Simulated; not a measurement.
All-electron atom: Np4+ in [Rn] 5f3. Calculated with a radial shooting solver on a logarithmic mesh with Libxc functionals: scalar-relativistic Kohn-Sham, r2SCAN, spin-polarised, spherical densities, finite nucleus; open shells are filled with parallel spins first (spin-orbit coupling, left out, can overturn this in heavy ions); meta-GGA in the generalised Kohn-Sham scheme; Fermi nuclear charge, rms radius 5.7436 fm.

Unscreened Slater integrals over Kohn-Sham orbitals (eV). They are taken over the spin-up orbitals.

F0(5f,5f): 19.523
F2(5f,5f): 9.7984
F4(5f,5f): 6.4062
F6(5f,5f): 4.7028
F0(5f,6p): 16.153
F2(5f,6p): 7.4391
G2(5f,6p): 5.0285
G4(5f,6p): 3.7359
F0(5f,6s): 18.131
G3(5f,6s): 5.9137
F0(5f,5d): 22.769
F2(5f,5d): 10.795
F4(5f,5d): 6.9355
G1(5f,5d): 12.755
G3(5f,5d): 7.8765
G5(5f,5d): 5.6184
F0(6p,6p): 14.528
F2(6p,6p): 8.0067
F0(6p,6s): 15.673
G1(6p,6s): 9.9322
F0(6p,5d): 17.584
F2(6p,5d): 6.0468
G1(6p,5d): 1.8089
G3(6p,5d): 1.7390
F0(6s,6s): 17.308
F0(6s,5d): 20.308
G2(6s,5d): 3.5298
F0(5d,5d): 28.443
F2(5d,5d): 15.093
F4(5d,5d): 10.287

Derived for the open shells (J is the average intra-shell exchange parameter used in DFT+U). 5f: F4/F2 = 0.654, F6/F2 = 0.480, J = (286 F2 + 195 F4 + 250 F6)/6435 = 0.8123 eV.

Timing: the run behind this took 0.42 s of wall time on one thread of Intel Xeon Platinum 8259CL. The host was shared with other jobs, which can slow a run.
